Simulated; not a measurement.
Program: an electronic-structure code. Geometries: PBE0-D4/def2-TZVP. ΔE: electronic, gas phase. CCSD(T)/CBS is the MP2 limit (def2-TZVPP, def2-QZVPP) plus CCSD(T) − MP2 in def2-TZVPP, frozen cores. DFT in def2-TZVPP. B3LYP here is the variant with VWN-RPA as its local correlation; programs differ in this. For Br outer-core shells are correlated without core-valence functions, which leaves a few kJ/mol of doubt a bond. Scalar relativity is left out up to krypton. One conformer a species, not always the lowest.

Reaction (redistribution): `NBC[SiH2]Cl` + `[NH2][AlH][Br]` → `NBBr` + `[NH2][AlH][CH2][SiH2]Cl`

```json
{"level": "PBE-D4", "ΔE (kJ/mol)": "75.2", "difference from CCSD(T)/CBS": "-5.4"}
{"level": "r2SCAN-D4", "ΔE (kJ/mol)": "81.3", "difference from CCSD(T)/CBS": "0.7"}
{"level": "PBE0-D4", "ΔE (kJ/mol)": "80.2", "difference from CCSD(T)/CBS": "-0.4"}
{"level": "B3LYP-D4", "ΔE (kJ/mol)": "79.9", "difference from CCSD(T)/CBS": "-0.7"}
{"level": "ωB97X-V", "ΔE (kJ/mol)": "81.9", "difference from CCSD(T)/CBS": "1.3"}
{"level": "ωB97M-V", "ΔE (kJ/mol)": "81.2", "difference from CCSD(T)/CBS": "0.6"}
{"level": "B2PLYP", "ΔE (kJ/mol)": "81.9", "difference from CCSD(T)/CBS": "1.3"}
{"level": "PBE", "ΔE (kJ/mol)": "76.8", "difference from CCSD(T)/CBS": "-3.8"}
{"level": "r2SCAN", "ΔE (kJ/mol)": "81.6", "difference from CCSD(T)/CBS": "1.0"}
{"level": "PBE0", "ΔE (kJ/mol)": "81.5", "difference from CCSD(T)/CBS": "0.9"}
{"level": "B3LYP", "ΔE (kJ/mol)": "82.6", "difference from CCSD(T)/CBS": "2.0"}
{"level": "HF/def2-TZVPP", "ΔE (kJ/mol)": "95.5", "difference from CCSD(T)/CBS": "14.9"}
{"level": "MP2/def2-TZVPP", "ΔE (kJ/mol)": "79.5", "difference from CCSD(T)/CBS": "-1.1"}
{"level": "SCS-MP2/def2-TZVPP", "ΔE (kJ/mol)": "80.8", "difference from CCSD(T)/CBS": "0.2"}
{"level": "CCSD/def2-TZVPP", "ΔE (kJ/mol)": "82.4", "difference from CCSD(T)/CBS": "1.8"}
{"level": "CCSD(T)/def2-TZVPP", "ΔE (kJ/mol)": "79.7", "difference from CCSD(T)/CBS": "-0.9"}
{"level": "HF/def2-QZVPP", "ΔE (kJ/mol)": "95.5", "difference from CCSD(T)/CBS": "14.9"}
{"level": "MP2/def2-QZVPP", "ΔE (kJ/mol)": "80.1", "difference from CCSD(T)/CBS": "-0.5"}
{"level": "SCS-MP2/def2-QZVPP", "ΔE (kJ/mol)": "81.5", "difference from CCSD(T)/CBS": "0.9"}
{"level": "HF/CBS(def2)", "ΔE (kJ/mol)": "95.5", "difference from CCSD(T)/CBS": "14.9"}
{"level": "MP2/CBS(def2)", "ΔE (kJ/mol)": "80.5", "difference from CCSD(T)/CBS": "-0.1"}
{"level": "CCSD/CBS(def2)", "ΔE (kJ/mol)": "83.3", "difference from CCSD(T)/CBS": "2.7"}
{"level": "CCSD(T)/CBS", "ΔE (kJ/mol)": "80.6", "difference from CCSD(T)/CBS": "0"}
```

Largest T1 diagnostic among the species: 0.011.

From PBE to PBE0 (25 % exact exchange), in def2-TZVPP and without D4, ΔE moves by +4.8 kJ/mol. In def2-TZVPP, CCSD(T) changes the Hartree–Fock value by −15.8 kJ/mol (the triples alone add −2.7 kJ/mol) and MP2 changes it by −16.0 kJ/mol.

CCSD(T)/CBS has its own doubt, a few kJ/mol and more with outer-core shells, so smaller differences from it don't rank the levels.

Wall-clock times of runs on species here (6 to 12 atoms): PBE-D4/def2-TZVPP single point (4 runs), 1.6 to 2.9 s each on 2 to 4 threads; r2SCAN-D4/def2-TZVPP single point (4 runs), 2.6 to 5.5 s each on 2 to 4 threads; B97M-V/def2-TZVPP single point (2 runs), 4.1 to 10 s each on 2 threads; wB97M-V/def2-TZVPP single point (4 runs), 6 to 13 s each on 2 to 4 threads; PBE0-D4/def2-TZVP relaxation (4 runs), 11 to 66 s each on 2 to 4 threads; CCSD(T)/def2-TZVPP single point (4 runs), 18 s to 2.9 min each on 2 to 4 threads. They ran on Arm Neoverse V1 or Intel Xeon Platinum 8488C (where recorded). Some hosts were shared, so the times are rough. The program was a development build.
